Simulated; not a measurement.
Input (wB97X/def2-TZVPD):

Input:
```yaml
crystal:
  periodic: [false, false, false]
  atoms:
    - {symbol: Te, position_ang: [-0.00016315, -0.22127057, 0.12767449]}
    - {symbol: F, position_ang: [-1.91165551, -0.25385779, -0.29829245]}
    - {symbol: F, position_ang: [0.00103462, 1.40321533, -0.80966397]}
    - {symbol: F, position_ang: [1.91156352, 0.12909464, 0.37028156]}
basis:
  gaussian:
    orbitals: def2-TZVPD
hamiltonian:
  xc: {name: wB97X}
magnetization: {spin_polarized: true, initial_magnetization: 1}
```

End of the output:

```
integrals: 0.13 GiB planned
1065 factors; their error is unknown
integrals: 0.16 GiB planned
268 factors; integrals over basis functions are off by at most 6.1e-5 eV
mean field: 1.42 GiB planned
mean field evaluation 1: about -15441.2649 eV, gradient 4.3e1 eV
mean field evaluation 2: about -15436.5711 eV, gradient 6.3e1 eV
mean field evaluation 4: about -15447.1518 eV, gradient 1.8e0 eV
mean field evaluation 8: about -15447.1686 eV, gradient 6.3e-2 eV
mean field evaluation 16: about -15447.2788 eV, gradient 2.0e-4 eV
mean field -15447.27875483 eV, -567.6770236984 hartree, gradient 2.5e-5 eV, S^2 0.754077; 0 other end points of the search recorded, 0 dependent functions left out
reference -15447.27870970 eV, -567.6770220398 hartree; 26, 25 occupied and 153, 154 virtual orbitals, 1065 factors
Total energy: -15447.27870970 eV, -567.6770220398 hartree
```
